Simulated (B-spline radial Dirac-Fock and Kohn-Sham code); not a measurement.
## Magnetic form factor of the 5f shell of Es²⁺

System: the Es²⁺ ion, configuration [Rn] 5f11.

Calculated with a radial B-spline solver, using relativistic Hartree-Fock (Dirac-Fock) wave functions, averaged over the configuration. ⟨j_K⟩ is the integral of the 5f radial density with the spherical Bessel function j_K(4πsr), s = sin θ/λ.

Hund's rules give S = 3/2, L = 6, J = 15/2 for 5f11, so g = 1.200, and the dipole approximation is F = ⟨j0⟩ + C₂⟨j2⟩ with C₂ = (2 − g)/g = 0.667.

```tsv
s (Å⁻¹)	⟨j0⟩	⟨j2⟩	⟨j4⟩	⟨j6⟩	F (dipole)
0	1.0000	0.0000	0.0000	0.0000	1.0000
0.05	0.9718	0.0112	0.0001	0.0000	0.9792
0.1	0.8931	0.0414	0.0010	0.0000	0.9207
0.15	0.7789	0.0825	0.0042	0.0002	0.8339
0.2	0.6475	0.1251	0.0108	0.0008	0.7308
0.25	0.5145	0.1620	0.0208	0.0022	0.6225
0.3	0.3911	0.1891	0.0335	0.0048	0.5171
0.35	0.2836	0.2051	0.0474	0.0086	0.4203
0.4	0.1945	0.2106	0.0614	0.0134	0.3349
0.45	0.1240	0.2071	0.0743	0.0192	0.2621
0.5	0.0706	0.1965	0.0854	0.0254	0.2016
0.6	0.0060	0.1622	0.1004	0.0382	0.1141
0.7	-0.0188	0.1211	0.1055	0.0497	0.0620
0.8	-0.0206	0.0822	0.1019	0.0584	0.0342
0.9	-0.0117	0.0501	0.0921	0.0636	0.0217
1	0.0002	0.0263	0.0787	0.0653	0.0177
1.1	0.0110	0.0103	0.0640	0.0640	0.0179
1.2	0.0190	0.0010	0.0495	0.0603	0.0197
1.4	0.0255	-0.0042	0.0253	0.0482	0.0227
1.6	0.0229	-0.0005	0.0096	0.0343	0.0226
```

Radial moments of the shell: ⟨r²⟩ = 1.561, ⟨r⁴⟩ = 5.322, ⟨r⁶⟩ = 36.98 in powers of bohr.
